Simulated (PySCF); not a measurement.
C3H10NSi, charge -1, singlet, geometry from GFN2-xTB (a state made from the parent by changing its charge) (in this run its highest filled SCF level lies above zero, so its values depend strongly on the basis, on diffuse functions most of all); CAMB3LYP/STO-3G (PySCF).

PySCF was given this input:
```python
from pyscf import gto, scf, dft

mol = gto.Mole()
mol.atom = '''
    C    -1.05549079    1.36090645    0.54687999
    C    -0.69625093   -0.14339471    0.57470144
    C    -1.99769807   -0.95794180    0.42271706
    N     0.21025449   -0.53570049   -0.43673146
    Si    1.75166045    0.01669341   -0.60113148
    H    -1.79147588    1.61547421    1.31385061
    H    -1.45471715    1.61750660   -0.43243647
    H    -0.15265714    1.94387611    0.70892803
    H    -0.31161853   -0.34726868    1.60761508
    H    -1.76769870   -2.01975335    0.47150811
    H    -2.71762272   -0.71207872    1.20658760
    H    -2.44195984   -0.74990925   -0.54847598
    H     2.74664405   -0.16064572    0.53356239
    H     2.35746434   -0.70935483   -1.75156861
    H     2.03525264    1.48092990   -0.90240052
'''
mol.basis = 'sto-3g'
mol.charge = -1
mol.verbose = 4
mol.build()

mf = dft.RKS(mol)
mf.xc = 'camb3lyp'
mf.init_guess = '1e'
mf.kernel()
mf.analyze()
```

It wrote (shortened):

```
PySCF version 2.14.0

[INPUT] verbose = 4
[INPUT] num. atoms = 15
[INPUT] num. electrons = 50
[INPUT] charge = -1
[INPUT] spin (= nelec alpha-beta = 2S) = 0
[INPUT] symmetry False subgroup None
[INPUT] Mole.unit = angstrom
[INPUT] Symbol           X                Y                Z      unit          X                Y                Z       unit  Magmom
[...]
nuclear repulsion = 233.62918656841
number of shells = 27
number of NR pGTOs = 117
number of NR cGTOs = 39
basis = sto-3g
ecp = {}

******** <class 'pyscf.dft.rks.RKS'> ********
method = RKS
initial guess = 1e
damping factor = 0
level_shift factor = 0
DIIS = <class 'pyscf.scf.diis.CDIIS'>
diis_start_cycle = 1
diis_space = 8
diis_damp = 0
SCF conv_tol = 1e-09
SCF conv_tol_grad = None
SCF max_cycles = 50
direct_scf = True
direct_scf_tol = 1e-13
XC library pyscf.dft.libxc version 7.1.2
    S. Lehtola, C. Steigemann, M. J. T. Oliveira, and M. A. L. Marques,  SoftwareX 7, 1–5 (2018)
XC functionals = camb3lyp
    T. Yanai, D. P. Tew, and N. C. Handy,  Chem. Phys. Lett. 393, 51 (2004)
radial grids:
    Treutler-Ahlrichs [JCP 102, 346 (1995); DOI:10.1063/1.469408] (M4) radial grids

becke partition: Becke, JCP 88, 2547 (1988); DOI:10.1063/1.454033
pruning grids: <function nwchem_prune>
grids dens level: 3
symmetrized grids: False
atomic radii adjust function: <function treutler_atomic_radii_adjust>
small_rho_cutoff = 0
Set gradient conv threshold to 3.16228e-05
Initial guess from hcore.
[...]
tot grids = 173520
init E= -433.234746161267
[...]
cycle= 1 E= -429.263170156248  delta_E= 3.97  |g|= 3.55  |ddm|= 20.4
[...]
cycle= 2 E= -425.876093486625  delta_E= 3.39  |g|=  2.8  |ddm|= 20.4
[...]
cycle= 3 E= -443.00998564763  delta_E= -17.1  |g|= 3.27  |ddm|= 17.5
[...]
cycle= 4 E= -458.445487337124  delta_E= -15.4  |g|= 0.906  |ddm|= 10.8
[...]
cycle= 5 E= -458.036548226413  delta_E= 0.409  |g|= 1.49  |ddm|=    3
[...]
cycle= 6 E= -458.45302775233  delta_E= -0.416  |g|= 0.87  |ddm|= 1.24
[...]
cycle= 7 E= -458.496992389683  delta_E= -0.044  |g|= 0.825  |ddm|= 0.498
[...]
cycle= 8 E= -458.529408035208  delta_E= -0.0324  |g|= 0.759  |ddm|= 0.196
[...]
cycle= 9 E= -458.533650645562  delta_E= -0.00424  |g|= 0.752  |ddm|= 0.0205
[...]
cycle= 10 E= -458.719663248491  delta_E= -0.186  |g|= 0.324  |ddm|=  1.1
[...]
cycle= 11 E= -458.763414480396  delta_E= -0.0438  |g|= 0.035  |ddm|= 0.738
[...]
cycle= 12 E= -458.763877240472  delta_E= -0.000463  |g|= 0.0189  |ddm|= 0.101
[...]
cycle= 13 E= -458.764003393907  delta_E= -0.000126  |g|= 0.00293  |ddm|= 0.0306
[...]
cycle= 14 E= -458.764007172851  delta_E= -3.78e-06  |g|= 0.000642  |ddm|= 0.00726
[...]
cycle= 15 E= -458.764007331665  delta_E= -1.59e-07  |g|= 0.000134  |ddm|= 0.00131
[...]
cycle= 16 E= -458.764007341223  delta_E= -9.56e-09  |g|= 2.09e-05  |ddm|= 0.000399
[...]
cycle= 17 E= -458.764007341469  delta_E= -2.47e-10  |g|= 4.27e-06  |ddm|= 6.41e-05
[...]
Extra cycle  E= -458.764007341479  delta_E= -9.78e-12  |g|= 3.13e-06  |ddm|= 1.56e-05
converged SCF energy = -458.764007341479
**** SCF Summaries ****
Total Energy =                        -458.764007341478987
Nuclear Repulsion Energy =             233.629186568409892
One-electron Energy =                -1107.283224161326416
Two-electron Energy =                  414.890030251437508
Two-electron Coulomb Energy =          463.220019638107260
DFT Exchange-Correlation Energy =      -48.329989386669737
HOMO-LUMO gap [eV] =                    12.100379323180814
**** MO energy ****
[...]
 ** Mulliken pop on meta-lowdin orthogonal AOs  **
 ** Mulliken pop  **
[...]
 ** Mulliken atomic charges  **
charge of    0C =     -0.16799
charge of    1C =      0.05817
charge of    2C =     -0.15330
charge of    3N =     -0.63863
charge of    4Si =      0.51209
charge of    5H =      0.00631
charge of    6H =      0.02449
charge of    7H =      0.02584
charge of    8H =     -0.03807
charge of    9H =      0.02767
charge of   10H =      0.00721
charge of   11H =      0.02655
charge of   12H =     -0.24035
charge of   13H =     -0.20861
charge of   14H =     -0.24138

WARN: System has nonzero charge -1; the dipole moment is origin-dependent.
Location of origin: [0. 0. 0.]

Dipole moment(X, Y, Z, Debye): -2.87193,  1.12244,  1.71497
```
